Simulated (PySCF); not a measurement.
Calculated NMR data

- J couplings at B3LYP/pcJ-1 (spin–dipole term left out of most H,H and C,H couplings)
- shielding tensors at PBE0/pcSseg-1 (GIAO)
- coordinates at the PBE0-D3(BJ)/def2-SVP level
- run in PySCF 2.14
- one averaged value for each set of equivalent atoms, no solvent model, one conformer, no relativistic terms

Referencing at the same level of theory: $^{1}$H (31.27 ppm), $^{13}$C (184.41 ppm) against TMS. Multiplet labels drop J under 1 Hz and among equivalent protons, and merge close values. Unscaled 3J(H,H) run several per cent high. Shifts are as computed. Against solution values, carbons near 30 ppm lie about +2 ppm off and those near 130 ppm about +5 ppm. Of 1211 compounds with measured shifts, 218 miss one by over three times the rms of a fit or turn the order of signals round; such compounds aren't used in these exercises. OH and NH positions are gas-phase values without hydrogen bonding to other molecules.

Compound 1 (C10H18O). $^{1}$H NMR (500 MHz, computed): δ 2.82 (d, J = 1.6 Hz, 1H), 1.59 (m, 1H), 1.38 (m, 1H), 1.38 (m, 1H), 1.32 (ddt, J = 11.3, 2.8, 1.9 Hz, 1H), 1.10 (s, 3H), 0.98 (s, 3H), 0.96 (m, 1H), 0.92 (dd, J = 11.3, 2.0 Hz, 1H), 0.91 (m, 1H), 0.74 (s, 3H), 0.35 (br s, 1H). $^{13}$C{$^{1}$H} NMR (computed): δ 85.3 (CH), 49.3 (C), 49.1 (CH), 42.5 (CH2), 38.7 (C), 31.6 (CH3), 28.3 (CH2), 26.6 (CH2), 21.3 (CH3), 20.9 (CH3). Structure: alpha-fenchol ([C@H]12C(C)(C)[C@H](O)[C@](C)(CC1)C2).

Compound 2 (C5H7N). $^{1}$H NMR (500 MHz, computed): δ 10.07 (br s, 1H), 7.84 (s, 1H), 1.72 (m, 2H), 1.68 (m, 1H), 0.92 (t, J = 1.4 Hz, 2H). $^{13}$C{$^{1}$H} NMR (computed): δ 175.8 (CH), 32.9 (CH2), 16.9 (C), 14.0 (CH). Structure: `[H]/N=C\[C@]12C[C@H]1C2`.

Wall time of the runs with 13 to 29 atoms in the input: PBE0/pcSseg-1 NMR shielding (2 runs), 9.5 to 82 s each; B3LYP/pcJ-1 indirect spin-spin coupling (2 runs), 27 s to 6.2 min each. They ran on one thread of Arm Neoverse V1 (where recorded). Each time covers all that its run computed. Some hosts were shared, so the times are rough.
